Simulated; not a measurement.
A set of 12 reactions (group exchange), with CCSD(T)/CBS values in kJ/mol:

| reaction | ΔE |
| --- | --- |
| `BB[SiH](O)C=N` + GeH₄ → `B[BH][GeH3]` + `N=C[SiH2]O` | -11.2 |
| `C/N=C\Br` + `[F][AlH][GeH3]` → `[CH3][Al]([F])[GeH3]` + `N=CBr` | -52.3 |
| `BNCC=C` + `C=CCC` → `C=CC(=C)CC` + `BNC` | -19.3 |
| `O/C(S)=[CH]/[AlH2]` + `C=[CH][SnH3]` → `C=[C]([AlH2])[SnH3]` + `C=C(O)S` | 10.8 |
| `[CH3][AlH][CH]=N` + `[SiH3][SnH3]` → `[CH3][AlH][SiH2][SnH3]` + `C=N` | -23.8 |
| `BB(N)O` + `C#[C][SnH3]` → `[BH2][SnH2][C]#C` + `NBO` | -28.5 |
| `[SeH]C1OCS1` + `F[SiH2]O[SiH3]` → `F[SiH]([SeH])O[SiH3]` + `C1OCS1` | -97.9 |
| `CC(C)[O][Ge][OH]` + CH₄ → `CC(C)C` + `[OH][Ge][OH]` | -20.4 |
| `OC(O)[SeH]` + `Cl[CH2][GeH3]` → `Cl[CH2][GeH2][SeH]` + `OCO` | -114.2 |
| `[GeH3][SiH2][GeH2][GeH3]` + `[SiH3][GeH2][SiH3]` → `[SiH3][GeH2][SiH2][GeH2][GeH3]` + `[SiH3][GeH3]` | -3.3 |
| `ClCC1CO1` + `[F][ZnH]` → `[F][Zn][CH]1CO1` + `CCl` | 9.4 |
| `CO[SiH](C)Cl` + SiH₄ → `CO[SiH](C)[SiH3]` + HCl | 124.3 |

Isolated molecules relaxed with PBE0-D4/def2-TZVP; ΔE leaves out vibrations. CBS: MP2 limit from def2 TZ/QZ plus the TZ coupled-cluster correction, frozen cores. This one scheme is used for every species. Double bonds are as drawn, so ΔE can hold a change between cis and trans. DFT in def2-TZVPP. B3LYP here is the variant with VWN-RPA as its local correlation; programs differ in this. def2 core potentials past Kr. For Br, Ge, Se, Sn outer-core shells are correlated without core-valence functions, which leaves a few kJ/mol of doubt a bond. Scalar relativity is left out up to krypton. Each species was taken in one conformer, which may not be the lowest.

Question: Give the mean, mean absolute and largest difference (level minus CCSD(T)/CBS, kJ/mol) for: PBE-D4, B3LYP-D4, ωB97M-V, B2PLYP, PBE, r2SCAN, PBE0, HF/def2-TZVPP, MP2/def2-TZVPP, SCS-MP2/def2-TZVPP, CCSD(T)/def2-TZVPP, HF/CBS(def2), MP2/CBS(def2), CCSD/CBS(def2). (Estimate.)

Answer: the program gave:
| level | mean | mean absolute | largest |
| --- | --- | --- | --- |
| PBE-D4 | 1.5 | 6.8 | -15.2 |
| B3LYP-D4 | 2.9 | 3.6 | 7.5 |
| ωB97M-V | 2.5 | 3.5 | 8.5 |
| B2PLYP | 2.7 | 3.0 | 5.4 |
| PBE | 1.7 | 6.5 | -13.9 |
| r2SCAN | 2.9 | 4.1 | 9.6 |
| PBE0 | 0.5 | 3.9 | -8.2 |
| HF/def2-TZVPP | 3.7 | 7.4 | 17.5 |
| MP2/def2-TZVPP | 0.6 | 2.9 | 7.7 |
| SCS-MP2/def2-TZVPP | 1.9 | 2.7 | 7.6 |
| CCSD(T)/def2-TZVPP | 1.2 | 1.6 | 4.4 |
| HF/CBS(def2) | 3.8 | 7.4 | 18.2 |
| MP2/CBS(def2) | -0.6 | 3.4 | 10.2 |
| CCSD/CBS(def2) | -0.3 | 1.7 | 3.3 |

The largest T1 diagnostic in the set is 0.018, for `[F][ZnH]` (customary mark 0.02).

CCSD(T)/CBS is a level of theory with its own doubt, and the functionals carry their triple-zeta basis error, so these figures describe this set and don't rank the functionals.

Wall times of runs on species here (2 to 17 atoms): PBE-D4/def2-TZVPP single point (48 runs), 0.25 to 4.6 s each on 2 to 4 threads, plus one NVIDIA H100 GPU for 5 of the runs; B3LYP-D4/def2-TZVPP single point (48 runs), 0.25 to 8.1 s each on 2 to 4 threads, plus one NVIDIA H100 GPU for 5 of the runs; PBE0-D4/def2-TZVP relaxation (48 runs), 0.65 s to 2.9 min each on 2 to 4 threads, plus one NVIDIA H100 GPU for 5 of the runs; PBE0-D4/def2-TZVP vibrational analysis (37 runs), 1.5 s to 5.2 min each on 2 to 4 threads, plus one NVIDIA H100 GPU for 2 of the runs. They ran on various AMD EPYC, Arm Neoverse and Intel Xeon processors (where recorded). Some hosts and some GPUs were shared with other jobs. The program was a development build.
